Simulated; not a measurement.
A nudged elastic band was laid between two geometries of CH3ClF2OSSi (10 atoms, charge 0, multiplicity 1).

Theory: RKS PBE/6-31G.

* movable images: 5
* climbing image: yes
* spring: 5.0 eV/Å²
* optimiser: quadratic models (default)
* start path: IDPP
* force threshold: 0.05 eV/Å
* iteration limit: 37
* end points: relaxed

Initial state:

```xyz
10
Properties=species:S:1:pos:R:3
O 0.975 -1.763 0.009
Si -0.184 -0.519 0.189
F -1.718 -0.985 -0.394
S -0.342 0.039 2.335
C 0.497 0.875 -0.961
F 0.405 0.461 -2.313
Cl -0.535 2.439 -0.721
H 0.879 -2.664 0.383
H -1.428 0.897 2.219
H 1.534 1.169 -0.742
```

Final state:

```xyz
10
Properties=species:S:1:pos:R:3
O -0.021 -1.758 -0.635
Si -0.331 -0.287 0.169
F -1.997 0.101 0.147
S 0.300 -0.239 2.313
C 0.628 1.058 -0.818
F 2.020 0.833 -0.604
Cl 0.248 0.951 -2.649
H -0.163 -2.639 -0.227
H -0.989 -0.159 2.829
H 0.388 2.089 -0.522
```

(1) What changes between the two ends?

(2) What energy profile does the band end with?

(3) What is the geometry of the highest image?

## Answers

(1) No bond is made or broken. The dihedral F3–Si2–C5–F6 goes from -51 to 171°.

(2) The forces met the threshold. The highest image is number 3 of 0 to 6, 0.119 eV above the first end and 0.090 eV above the last; the last end lies 0.029 eV above the first. A vibrational analysis at the climbing image gives no mode beyond 40i cm⁻¹: the surface is too flat there to confirm a saddle point. Limits of this set-up: no polarisation functions.

| image | path coordinate (Å) | energy (eV) | dihedral F3–Si2–C5–F6 (°) |
| --- | --- | --- | --- |
| 0 | 0.00 | 0.000 | -51 |
| 1 | 0.86 | 0.031 | -75 |
| 2 | 1.72 | 0.090 | -100 |
| 3 | 2.58 | 0.119 | -124 |
| 4 | 3.39 | 0.096 | -147 |
| 5 | 4.19 | 0.050 | -169 |
| 6 | 5.00 | 0.029 | 171 |

(3) 
```xyz
10
Properties=species:S:1:pos:R:3
O 0.339 -1.855 -0.499
Si -0.253 -0.408 0.177
F -1.953 -0.304 0.078
S 0.241 -0.208 2.355
C 0.602 0.993 -0.870
F 1.502 0.432 -1.802
Cl -0.699 1.999 -1.789
H 0.150 -2.748 -0.142
H -0.984 0.327 2.738
H 1.137 1.721 -0.243
```

Run time: 3 min on 1 thread of Arm Neoverse V1, on a shared host, peak memory 0.14 GiB.
